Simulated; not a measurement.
The gradient vanishes at this geometry of [BBr3]+.

```xyz
4

B      0.0000    -0.0004     0.0002
Br    -1.5128    -1.1040    -0.1131
Br     0.0114     1.6659    -0.8622
Br     1.5015    -0.5614     0.9750
```
Charge +1, spin multiplicity 2.

Problem. A frequency calculation with PBE0/def2-TZVP, unrestricted follows. What does it show?

Solution. Minimum. Harmonic wavenumbers (cm⁻¹): 59, 60, 288, 352, 733, 733. No other multiplicity that converged ends lower. At this point <S²> = 0.75.
